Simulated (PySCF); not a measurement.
## Relatives of 2-fluorobenzonitrile: ionisation energy (adiabatic, 0 K with zero-point energy, eV)

Computed at ωB97X-D3(BJ)/ma-def2-TZVP // PBE0-D3(BJ)/def2-SVP with PySCF (density fitting, grid level 2). Zero-point energies come from unscaled PBE0-D3(BJ)/def2-SVP harmonic frequencies.

Starting point: `N#Cc1ccccc1F` (C7H4FN), 9.63.

| molecule | value | change |
| --- | --- | --- |
| styrene, `C=Cc1ccccc1` (C8H8) | 8.29 | -1.35 |
| 4-fluorobenzaldehyde, `O=Cc1ccc(F)cc1` (C7H5FO) | 9.40 | -0.23 |

Gas phase, one low conformer a species, no spin-orbit coupling; the best conformer of a species may have been missed, which can turn small differences round.

How does the value change on going from the starting point to `FCc1ccccc1` (C7H7F)?

It falls by 0.69 to 8.94.

Differences come from unrounded values, so a last digit can differ from that of the printed terms.

---

# Relatives of thiazole: ionisation energy (adiabatic, 0 K with zero-point energy, eV)

Computed at ωB97X-D3(BJ)/ma-def2-TZVP // PBE0-D3(BJ)/ma-def2-SVP with PySCF (density fitting, grid level 2). ωB97X-D3(BJ) is ωB97X-V with D3(BJ) in place of VV10. Zero-point energies come from unscaled PBE0-D3(BJ)/ma-def2-SVP harmonic frequencies.

Starting point: thiazole, `c1cscn1` (C3H3NS), 9.27.

| molecule | value | change |
| --- | --- | --- |
| imidazole, `c1c[nH]cn1` (C3H4N2) | 8.70 | -0.57 |
| 3-bromothiophene, `Brc1ccsc1` (C4H3BrS) | 8.75 | -0.52 |

Gas phase, one low conformer a species, no spin-orbit coupling; the best conformer of a species may have been missed, which can turn small differences round.

Task: How does the value change on going from the starting point to thiophene, `c1ccsc1` (C4H4S)?

Result: It falls by 0.50 to 8.77.

---

Relatives of butyronitrile: proton affinities (298 K, kJ/mol) at the best site tried

Computed at ωB97X-D3(BJ)/def2-TZVP // PBE0-D3(BJ)/def2-SVP with PySCF (density fitting, grid level 2). Enthalpies at 298.15 K use unscaled PBE0-D3(BJ)/def2-SVP harmonic frequencies.

Starting point: butyronitrile, `CCCC#N` (C4H7N), 812 (`CCCC#[NH+]`).

```tsv
molecule	value	change	site or products
N#CCCCl (C3H4ClN)	779	-33	[NH+]#CCCCl
methoxyacetonitrile, COCC#N (C3H5NO)	784	-29	COCC#[NH+]
CSCC#N (C3H5NS)	800	-13	CSCC#[NH+]
1-propanethiol, CCCS (C3H8S)	812	0	CCC[SH2+]
```

Gas phase, one low conformer a species, no spin-orbit coupling; the best conformer of a species may have been missed, which can turn small differences round.

Task: How does the value change on going from the starting point to propanenitrile, `CCC#N` (C3H5N)?

Result: It falls by 7 to 806 (`CCC#[NH+]`).

Differences come from unrounded values, so a last digit can differ from that of the printed terms.

Timing: 14 timed runs behind this (inputs of 8 to 16 atoms) needed 2.8 to 42 min of wall time each (median 11 min), on one thread of various AMD EPYC, Arm Neoverse and Intel Xeon processors. The hosts were shared with other jobs.
